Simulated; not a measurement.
cis-Hf(py)2Cl4 (C₁₀H₁₀Cl₄HfN₂). Charge 0, multiplicity 1. Geometry r2SCAN-D4/def2-SVP; atoms count from 1.

```xyz
27

C    -1.4713    0.6196    0.7528
C    -2.5109    0.1985    1.5792
C    -3.6080   -0.4469    1.0060
C    -3.6182   -0.6512   -0.3748
C    -2.5327   -0.2115   -1.1292
C     1.3398   -1.1211    0.1283
C     2.1284   -1.7479    1.0905
C     3.2462   -1.0755    1.5878
C     3.5273    0.2038    1.1051
C     2.6797    0.7664    0.1534
Cl    2.3240    1.7614   -3.1549
Cl   -1.4179    2.1195   -3.4477
Cl    0.3644    3.0382   -0.4507
Cl    0.1112   -1.0702   -2.8984
Hf    0.2854    1.2075   -2.0547
N    -1.4751    0.4143   -0.5770
N     1.6028    0.1166   -0.3290
H    -0.6094    1.1600    1.1530
H    -2.4571    0.3883    2.6536
H    -4.4449   -0.7814    1.6260
H    -4.4547   -1.1456   -0.8736
H    -2.4951   -0.3614   -2.2111
H     0.4766   -1.6241   -0.3157
H     1.8685   -2.7530    1.4305
H     3.8913   -1.5436    2.3369
H     4.3930    0.7698    1.4562
H     2.8566    1.7696   -0.2425
```

In the def2 sets Hf takes a core potential; there is no spin–orbit coupling. Single mean-field runs in def2-TZVP are fitted with def2-universal-jkfit. The restricted singlet is unstable towards broken spin symmetry in Hartree–Fock (as tested in another run); at PBE0-D4/def2-TZVP this wasn't settled.

(1) Estimate the Mulliken populations from the PBE0/def2-TZVP orbitals of the program.

(2) And the Mayer bond orders between heavy atoms (over 0.3)?

Answers

(1) 
```json
{"atom": "C1", "charge (e)": "0.02", "d electrons": "–"}
{"atom": "C2", "charge (e)": "-0.10", "d electrons": "–"}
{"atom": "C3", "charge (e)": "-0.13", "d electrons": "–"}
{"atom": "C4", "charge (e)": "-0.10", "d electrons": "–"}
{"atom": "C5", "charge (e)": "0.03", "d electrons": "–"}
{"atom": "C6", "charge (e)": "0.02", "d electrons": "–"}
{"atom": "C7", "charge (e)": "-0.10", "d electrons": "–"}
{"atom": "C8", "charge (e)": "-0.13", "d electrons": "–"}
{"atom": "C9", "charge (e)": "-0.10", "d electrons": "–"}
{"atom": "C10", "charge (e)": "0.03", "d electrons": "–"}
{"atom": "Cl11", "charge (e)": "-0.37", "d electrons": "–"}
{"atom": "Cl12", "charge (e)": "-0.37", "d electrons": "–"}
{"atom": "Cl13", "charge (e)": "-0.42", "d electrons": "–"}
{"atom": "Cl14", "charge (e)": "-0.42", "d electrons": "–"}
{"atom": "Hf15", "charge (e)": "1.06", "d electrons": "1.75"}
{"atom": "N16", "charge (e)": "-0.25", "d electrons": "–"}
{"atom": "N17", "charge (e)": "-0.25", "d electrons": "–"}
{"atom": "H18", "charge (e)": "0.17", "d electrons": "–"}
{"atom": "H19", "charge (e)": "0.15", "d electrons": "–"}
{"atom": "H20", "charge (e)": "0.14", "d electrons": "–"}
{"atom": "H21", "charge (e)": "0.15", "d electrons": "–"}
{"atom": "H22", "charge (e)": "0.18", "d electrons": "–"}
{"atom": "H23", "charge (e)": "0.17", "d electrons": "–"}
{"atom": "H24", "charge (e)": "0.15", "d electrons": "–"}
{"atom": "H25", "charge (e)": "0.14", "d electrons": "–"}
{"atom": "H26", "charge (e)": "0.15", "d electrons": "–"}
{"atom": "H27", "charge (e)": "0.18", "d electrons": "–"}
```
Mulliken values depend strongly on the basis.

(2) Cl11–Hf15 1.07 (2.38 Å); Cl12–Hf15 1.07 (2.38 Å); Cl13–Hf15 0.95 (2.44 Å); Cl14–Hf15 0.95 (2.44 Å); Hf15–N16 0.43 (2.43 Å); Hf15–N17 0.43 (2.43 Å); C1–C2 1.45 (1.39 Å); C1–N16 1.32 (1.35 Å); C2–C3 1.43 (1.40 Å); C3–C4 1.44 (1.40 Å); C4–C5 1.45 (1.39 Å); C5–N16 1.33 (1.35 Å); C6–C7 1.45 (1.39 Å); C6–N17 1.32 (1.35 Å); C7–C8 1.43 (1.40 Å); C8–C9 1.44 (1.40 Å); C9–C10 1.45 (1.39 Å); C10–N17 1.33 (1.35 Å).
